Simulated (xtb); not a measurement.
ClMg, charge +1, singlet, from a rough starting geometry (GFN-xTB shapes and energies of metal compounds can be far from the true ones).

The xtb input:
```
$ xtb mol.xyz --gfn 2 --chrg 1 --opt vtight --json

# file mol.xyz
2

Mg    -0.60918190    -0.64227861    -0.54664986
Cl     0.62526968     0.68335149     0.57557022
```

Question: What does this run give for the total energy at the end of the optimisation, HOMO-LUMO gap?

Answer: 
| Item | Value |
|---|---|
| total energy at the end of the optimisation | -4.6421 Eh |
| HOMO-LUMO gap | 2.02 eV |
